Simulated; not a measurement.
Species: C₂H₅F₂Ge (charge 0, doublet). SMILES: [CH2][Ge]([CH3])([F])[F]
Structure (B3LYP-D3(BJ)/def2-TZVP minimum search):
```
Ge
F 1 1.7447
F 1 1.7483 2 103.46
C 1 1.9126 2 106.79 3 114.80
H 4 1.0822 1 120.90 2 -16.30
H 4 1.0824 5 117.01 1 178.35
C 1 1.9358 2 108.94 3 -113.92
H 7 1.0887 1 108.88 2 57.67
H 7 1.0890 8 109.45 1 120.32
H 7 1.0895 8 109.24 9 119.71
```
Charge 0, spin multiplicity 2.

Wanted: atomisation energy, in kcal/mol. Set-up: dispersion terms only where a functional's name holds one; atomisation electronic, to ground-state atoms; no spin-orbit coupling; non-relativistic; open shells spin-unrestricted; 6-31G* and kin with 6d, 5d where marked; LANL2DZ with its own core potentials from Na on. First-principles rows: single points at B3LYP-D3(BJ) geometries.

```json
[
 {"level": "HF/3-21G", "program": "unnamed code", "atomisation energy (kcal/mol)": "655.8"},
 {"level": "HF/6-31G* with LANL2DZ past Ar", "program": "unnamed code", "atomisation energy (kcal/mol)": "643.5"},
 {"level": "SVWN5/6-31G*", "program": "unnamed code", "atomisation energy (kcal/mol)": "1004.8"},
 {"level": "SVWN5/6-31G* with LANL2DZ past Ar", "program": "unnamed code", "atomisation energy (kcal/mol)": "997.3"},
 {"level": "PBE/STO-3G", "program": "unnamed code", "atomisation energy (kcal/mol)": "1059.8"},
 {"level": "BLYP/6-31G* with LANL2DZ past Ar", "program": "unnamed code", "atomisation energy (kcal/mol)": "873.0"},
 {"level": "B3LYP/STO-3G", "program": "unnamed code", "atomisation energy (kcal/mol)": "1025.1"},
 {"level": "B3LYP/6-31G*", "program": "unnamed code", "atomisation energy (kcal/mol)": "866.3"},
 {"level": "B3LYP/6-31G* with LANL2DZ past Ar", "program": "unnamed code", "atomisation energy (kcal/mol)": "870.0"},
 {"level": "r2SCAN-D4/def2-TZVPD", "program": "unnamed code + dftd4", "atomisation energy (kcal/mol)": "886.4"},
 {"level": "B3LYP-D3(BJ)/def2-TZVPD", "program": "unnamed code + dftd3", "atomisation energy (kcal/mol)": "876.1"},
 {"level": "wB97M-V/def2-TZVPD", "program": "unnamed code", "atomisation energy (kcal/mol)": "877.2"}
]
```

No value to compare with is used here. The 9 habitual levels span 643.5 (HF/6-31G* with LANL2DZ past Ar) to 1059.8 kcal/mol (PBE/STO-3G); B3LYP-D3(BJ)/def2-TZVPD gives 876.1.

The levels are drawn from those run, B3LYP/6-31G* more often than the rest, none by its result; left out are runs that failed, that the program found above a lower state of the same kind, or whose <S^2> lies over 0.5 above the pure value.
